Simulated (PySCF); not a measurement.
Compound: C10H13B.
Numbering: `[CH3:1][B:2]([CH3:3])[C:4]1=[CH:5]/[CH:6]=[CH:7]\[CH:8]=[CH:9]/[CH:10]=[CH:11]\1` (hydrogens: H12, H13, H14 on C1; H15, H16, H17 on C3; H18 on C5; H19 on C6; H20 on C7; H21 on C8; H22 on C9; H23 on C10; H24 on C11)

Computed by this run: PBE0-D3(BJ)/def2-SVP geometry optimisation, gas phase in PySCF 2.14.0; density fitting, grid level 2; the optimiser is geomeTRIC in internal coordinates, started from a GFN2-xTB structure.

Geometry at step 8:
```
atom  x, y, z in Å
C1     -2.4338   -1.3903   -0.6845
B2     -1.7730   -0.0796   -0.1155
C3     -2.5889    1.2629   -0.1732
C4     -0.3082   -0.0706    0.4754
C5      0.3866   -1.2304    0.5474
C6      1.7437   -1.4675    1.0379
C7      2.8594   -0.8534    0.6022
C8      2.9659    0.2088   -0.3979
C9      2.3062    1.3806   -0.4201
C10     1.3442    1.8518    0.5784
C11     0.2359    1.2081    0.9754
H12    -3.5334   -1.3271   -0.7088
H13    -2.1523   -2.3428   -0.2086
H14    -2.1138   -1.4715   -1.7432
H15    -1.9839    2.1803   -0.2341
H16    -3.1389    1.3204    0.7915
H17    -3.3634    1.2887   -0.9558
H18    -0.1351   -2.1450    0.2299
H19     1.8654   -2.3103    1.7336
H20     3.8163   -1.2390    0.9828
H21     3.7303    0.0501   -1.1716
H22     2.5748    2.0981   -1.2089
H23     1.5380    2.8521    0.9921
H24    -0.3983    1.7293    1.7063
```

Q: What forces act on the atoms?

A: 
| atom | Fx (eV/Å) | Fy (eV/Å) | Fz (eV/Å) |
| --- | --- | --- | --- |
| C1 | -0.094 | -0.099 | -0.088 |
| B2 | 0.181 | 0.030 | -0.021 |
| C3 | -0.117 | 0.096 | 0.074 |
| C4 | -0.106 | -0.085 | -0.106 |
| C5 | -0.149 | -0.163 | -0.021 |
| C6 | 0.111 | 0.121 | -0.025 |
| C7 | 0.049 | -0.122 | 0.213 |
| C8 | 0.043 | 0.104 | -0.210 |
| C9 | 0.124 | -0.038 | -0.056 |
| C10 | -0.110 | -0.007 | 0.031 |
| C11 | 0.033 | 0.191 | 0.199 |
| H12 | 0.013 | 0.000 | 0.010 |
| H13 | 0.047 | 0.069 | 0.023 |
| H14 | -0.019 | 0.030 | 0.043 |
| H15 | 0.033 | -0.038 | 0.006 |
| H16 | 0.042 | 0.001 | -0.057 |
| H17 | 0.017 | -0.054 | 0.001 |
| H18 | 0.023 | 0.045 | 0.041 |
| H19 | -0.027 | 0.062 | -0.069 |
| H20 | -0.039 | 0.040 | -0.048 |
| H21 | -0.039 | -0.015 | 0.050 |
| H22 | -0.005 | -0.056 | 0.064 |
| H23 | -0.027 | -0.075 | -0.029 |
| H24 | 0.015 | -0.034 | -0.027 |

The largest, 0.28 eV/Å, acts on C11; the rms over all components is 0.082 eV/Å. The forces sum to zero within rounding, as they must for an isolated molecule in no field.

Q: Give the force on C11 in Eh/bohr and in nN.

A: 0.278 eV/Å ÷ 51.422 = 0.00540 Eh/bohr, and 0.278 eV/Å × 1.602 = 0.44 nN.

Q: How far is this geometry from the end of the optimisation?

A: 0.017 eV above it, and 0.184 Å rms away after alignment. The bonds farthest from their final lengths, with half the difference of the two atoms' forces along the bond (positive lengthens):

| bond | now (Å) | final (Å) | force along bond (eV/Å) |
| --- | --- | --- | --- |
| B2–C4 | 1.580 | 1.574 | -0.15 |
| C4–C11 | 1.477 | 1.482 | +0.20 |
| C3–H16 | 1.112 | 1.108 | -0.10 |
| B2–C3 | 1.572 | 1.576 | +0.10 |
| C1–H14 | 1.109 | 1.105 | -0.06 |
| C7–C8 | 1.463 | 1.466 | +0.23 |

The angle farthest from its final value is B2–C1–H12, 112.3° against 109.5°.

The cost below is that of the whole optimisation. The run took 12 min on one thread of an Arm Neoverse V1, no GPU, shared host, and the process peaked at 1.1 GiB of memory.
